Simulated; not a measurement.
Consider the substitution at a C–O bond: `COC(C)(F)F` + `[OH][Ti]([OH])([F])[F]` → `C[O][Ti]([OH])([F])[F]` + `CC(O)(F)F`.

Gas-phase electronic energies from the program, PBE0-D4/def2-TZVP geometries. CBS: MP2 limit from def2 TZ/QZ plus the TZ coupled-cluster correction, frozen cores. DFT in def2-TZVPP. B3LYP here is the variant with VWN-RPA as its local correlation; programs differ in this. For Ti outer-core shells are correlated without core-valence functions, which leaves a few kJ/mol of doubt a bond. Scalar relativity is left out up to krypton. Each species was taken in one conformer, which may not be the lowest.

Problem. Is it downhill or uphill in electronic energy at CCSD(T)/CBS, and by how much? (An estimate is asked.)

Solution. Computed: Downhill: ΔE = -0.22 eV.

Problem. What do these levels give: PBE, r2SCAN, B3LYP, HF/def2-TZVPP, MP2/def2-TZVPP, CCSD/CBS(def2)? (Best estimate.)

Solution. The calculation gave: PBE -0.26, r2SCAN -0.22, B3LYP -0.27, HF/def2-TZVPP -0.25, MP2/def2-TZVPP -0.24, CCSD/CBS(def2) -0.21 eV.

Largest T1 diagnostic among the species: 0.023, so the coupled-cluster value is less sure than usual.

Wall times of runs on species here: CCSD(T)/def2-TZVPP single point (4 runs), 4.8 s to 5.1 min each. They ran on 2 to 4 threads of various AMD EPYC and Arm Neoverse processors, plus one NVIDIA H100 GPU for 2 of the runs. Shared hosts and GPUs; development build.
